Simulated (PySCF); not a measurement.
Computed spectra and the visible range. Vertical TDDFT excitations of isolated species (PySCF; the level stands beside each; core orbitals frozen in the response), one conformer each, no solvent.

1. `CO[C@@H](C)OC=C=O`
2. `O=C1C[C@H](CCO)O1`
3. `C=CCOCCC`
4. `[H]/N=C\CC=S`
5. `C#Cc1ccccc1C=O`
6. `COC(=O)OC1CC1`

Question: For which of them does the calculation put a singlet between 380 and 750 nm?

Answer: 1 and 4.

1. (B3LYP/def2-SVPD on a GFN2-xTB geometry) 509 nm (f 0.000); 236 nm (f 0.024); 227 nm (f 0.010); 205 nm (f 0.000); 202 nm (f 0.002). S1 lies in the visible range (380 to 750 nm), at 509 nm, dark in the vertical dipole picture (f under 0.0005); light of that wavelength is green, and its complementary colour is purple; a Tamm–Dancoff triplet lies at 620 nm, without intensity as long as spin–orbit coupling is left out.
2. (B3LYP/def2-SVPD on a GFN2-xTB geometry) 210 nm (f 0.000); 182 nm (f 0.009); 178 nm (f 0.002); 168 nm (f 0.013); 166 nm (f 0.017).
3. (CAM-B3LYP/def2-SVPD on a GFN2-xTB geometry) 176 nm (f 0.090); 171 nm (f 0.014); 163 nm (f 0.053); 160 nm (f 0.395); 155 nm (f 0.023).
4. (PBE0/def2-SVPD on a GFN2-xTB geometry) 514 nm (f 0.001); 291 nm (f 0.068); 238 nm (f 0.004); 220 nm (f 0.030); 210 nm (f 0.010). S1 lies in the visible range (380 to 750 nm), at 514 nm, f = 0.0006; light of that wavelength is green, and its complementary colour is purple; a Tamm–Dancoff triplet lies at 659 nm, without intensity as long as spin–orbit coupling is left out.
5. (PBE0/def2-SVPD on a GFN2-xTB geometry) 356 nm (f 0.000); 289 nm (f 0.076); 251 nm (f 0.000); 249 nm (f 0.115); 236 nm (f 0.000). No computed singlet lies in the visible range (380 to 750 nm); the lowest, at 356 nm, stands 0.22 eV above its violet end (3.26 eV); a Tamm–Dancoff triplet lies at 417 nm, without intensity as long as spin–orbit coupling is left out.
6. (wB97X-D/def2-SVPD on a GFN2-xTB geometry) 171 nm (f 0.000); 153 nm (f 0.002); 149 nm (f 0.283); 145 nm (f 0.093); 143 nm (f 0.021).

Wall-clock times: TDDFT wB97X-D/def2-SVPD (16 atoms), 52 s; TDDFT CAM-B3LYP/def2-SVPD (19 atoms), 57 s; TDDFT PBE0/def2-SVPD (2 runs, 10 to 16 atoms), 11 s to 2.1 min each; TDDFT B3LYP/def2-SVPD (2 runs, 16 atoms), 69 to 72 s each. They ran on one thread (processor not recorded). This isn't a like-for-like benchmark.
